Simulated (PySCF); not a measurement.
Here is a job for PySCF.
```python
from pyscf import gto, scf, dft
import numpy

mol = gto.Mole()
mol.atom = '''
    C     0.410476   -1.393289   -0.183449
    C     1.232479   -0.354768   -0.157074
    S     0.281505    1.109746    0.086584
    C    -1.176183    0.184648    0.134071
    C    -0.960172   -1.148824   -0.024200
    H     2.293796   -0.276385   -0.252856
    H    -2.109661    0.692994    0.277684
    H    -1.727815   -1.899157   -0.026256
'''
mol.basis = 'aug-cc-pvdz'
mol.charge = 0
mol.spin = 1
mol.verbose = 4
mol.build()
print('smallest overlap eigenvalue', numpy.linalg.eigvalsh(mol.intor('int1e_ovlp'))[0])

mf = dft.UKS(mol)
mf.xc = 'blyp'
mf = mf.density_fit(auxbasis='def2-universal-jkfit')
mf.kernel()
mf.analyze()
```

### Question
Predict the total energy from DF-BLYP/aug-cc-pVDZ in PySCF.

### Answer
-1104.532486 Ry

### Question
Estimate the HOMO energy that DF-BLYP/aug-cc-pVDZ returns for this input.

### Answer
-5.88 eV

### Question
Estimate the nuclear repulsion energy that DF-BLYP/aug-cc-pVDZ returns for this input.

### Answer
193.3405 Eh

### Question
What is the computed dipole moment (DF-BLYP/aug-cc-pVDZ)?

### Answer
0.57 D

### Question
What is the computed <S^2> (DF-BLYP/aug-cc-pVDZ)?

### Answer
0.755

These values belong to the state on which the SCF converged, which isn't shown to be the lowest.
